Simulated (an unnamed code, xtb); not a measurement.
One start relaxed at several levels (xtb for GFN2-xTB, else the unnamed code in def2-TZVP; correlated levels with the program's default frozen cores; the unnamed code runs restricted): MgHCl, start shape: bent 90.

```xyz
3

Mg    -0.3127    -0.5202    -0.7914
H      0.0006     1.1797    -0.7740
Cl     0.3121    -0.6595     1.5654
```
Charge 0, spin multiplicity 1.

Bonds are judged by distance (1.2 times the sum of covalent radii, 1.32 for bridging hydrogen, 1.5 where pieces are held stiffly; atoms across a flat four-ring of two O, N, S or halogen bridges, and doubly bridged s-block atoms, are not joined).

| level | first stationary point | lowering from it (kcal/mol) | final structure | point group | Cl–Mg bonds (Å) | Mg–H bonds (Å) | lowest mode (cm⁻¹) | rough cost (core-s, shared machine) |
|---|---|---|---|---|---|---|---|---|
| GFN2-xTB | minimum | 0.0 | same bonds, linear | C∞v | 2.108 | 1.571 | 105 | - |
| HF | minimum | 0.0 | same bonds, linear | C∞v | 2.194 | 1.688 | 326 | 20 |
| MP2 | minimum | 0.0 | same bonds, linear | C∞v | 2.193 | 1.676 | 323 | 40 |
| CCSD(T) | minimum | 0.0 | same bonds, linear | C∞v | 2.194 | [?] | [?] | 400 |

### Question
Estimate the withheld CCSD(T) entries.

### Answer

- CCSD(T), Mg–H bonds (Å): 1.682
- CCSD(T), lowest mode (cm⁻¹): 319

MP2, CCSD(T): Frozen core orbitals: 6, fewer than the noble-gas cores hold.
